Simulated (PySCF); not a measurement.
One of the candidates below gave these computed data.

All candidates are C5H10O3.

| technique | computed result |
| --- | --- |
| Dipole | 1.30 D [PBE0/def2-SVPD] |
| Rotational structure | rotational constants A, B, C: 4.313, 1.379, 1.116 GHz [GFN2-xTB] |
| Triplet | lowest triplet excitation (Tamm–Dancoff): 6.73 eV [TDA PBE0/def2-SVPD] |
| UV, first state | lowest singlet excitation: 7.02 eV (177 nm, f = 0.004) [TDDFT PBE0/def2-SVPD] |
| Polarisability | 71.1 au [PBE0/def2-SVPD] |
| UV, strongest line | among the 8 lowest singlet transitions: S5 at 7.69 eV (161 nm, f = 0.051) [TDDFT PBE0/def2-SVPD] |

Electronic properties: PySCF, gas phase, density fitting. Levels stand in brackets. Geometry: GFN2-xTB, one conformer, isolated molecule.

Question: Which candidate is it?
A. `CCC1OCOCO1`
B. `CCCOC(=O)OC`
C. `COCOCC(C)=O`
D. `OCC1COCOC1`

Answer: D. It is `OCC1COCOC1`. Numbering: `[OH:1][CH2:2][CH:3]1[CH2:4][O:5][CH2:6][O:7][CH2:8]1`. Its formula, C5H10O3, gives 1 degree of unsaturation: 1 ring and 0 π bonds in the structure found. The optimised geometry has point group C1 and is an asymmetric top.

The others, at the same levels:
- `CCC1OCOCO1` fails: its computed lowest singlet excitation is 7.80 eV (159 nm, f = 0.064) (against 7.02 eV), lowest triplet excitation (Tamm–Dancoff) is 7.47 eV (against 6.73 eV) and strongest line among the 8 lowest singlet transitions is S5 at 8.41 eV (147 nm, f = 0.127) (against S5 at 7.69 eV).
- `CCCOC(=O)OC` fails: its computed static isotropic polarisability is 73.7 au (against 71.1 au), rotational constant A is 8.094 GHz (against 4.313 GHz) and smallest rotational constant is 0.756 GHz (against 1.116 GHz).
- `COCOCC(C)=O` fails: its computed lowest singlet excitation is 4.39 eV (282 nm, f = 0.000) (against 7.02 eV), lowest triplet excitation (Tamm–Dancoff) is 3.82 eV (against 6.73 eV) and static isotropic polarisability is 73.8 au (against 71.1 au).

Each candidate is one conformer, not necessarily the lowest. Dipoles, sizes and rotational constants follow the conformer. The torsions of the flexible species, by atom-mapped SMILES:
- `[CH3:1][CH2:2][CH2:3][O:4][C:5](=[O:6])[O:7][CH3:8]`: C1–C2–C3–O4 180°, C2–C3–O4–C5 180°, C3–O4–C5–O6 0°, O4–C5–O7–C8 180°
- `[CH3:1][O:2][CH2:3][O:4][CH2:5][C:6]([CH3:7])=[O:8]`: C1–O2–C3–O4 -67°, O2–C3–O4–C5 -66°, C3–O4–C5–C6 172°, O4–C5–C6–C7 4°

The conformers of `OCC1COCOC1` and `CCC1OCOCO1` aren't listed.

Cost: 4 timed runs behind this (TDDFT PBE0/def2-SVPD; inputs of 18 atoms) took 49 s to 1.8 min of wall time each, on one thread of various Arm Neoverse and Intel Xeon processors (where recorded). Some hosts were shared, so the times are rough.
